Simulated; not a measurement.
Family: H-ended zinc-blende III-V and SiC nanodots of 14 atoms. Gas-phase values, no solvent. Each species was relaxed from one start; no search for lower structures was made at this level. In the def2 sets, heavy atoms carry core potentials.

The HOMO from two functionals at the same geometries (PBE-D3(BJ)/def2-SVP), both: PBE-D3(BJ)/def2-SVP and PBE0-D3(BJ)/def2-SVP.

```csv
species,PBE-D3(BJ)/def2-SVP (eV),PBE0-D3(BJ)/def2-SVP (eV)
GaP (Ga7P7H20 nanodot),-5.77,-6.83
InP (In7P7H20 nanodot),-5.63,-6.62
InAs,-5.64,-6.59
AlAs (Al7As7H20 nanodot),-6.01,-6.99
GaSb (Ga7Sb7H20 nanodot),-5.79,-6.71
BP (B7P7H20 nanodot),-5.75,-6.88
AlN,-5.77,-6.98
GaN (Ga7N7H20 nanodot),-5.49,-6.71
BN (B7N7H20 nanodot),-4.84,-6.19
SiC (C7Si7H20 nanodot),-6.37,-7.57
```

Over these rows, drawn at random from the members with no instability flagged (it was tested for open shells, ions and some series alone), PBE minus PBE0-D3(BJ): mean +1.10 eV, from +0.92 eV to +1.35 eV.
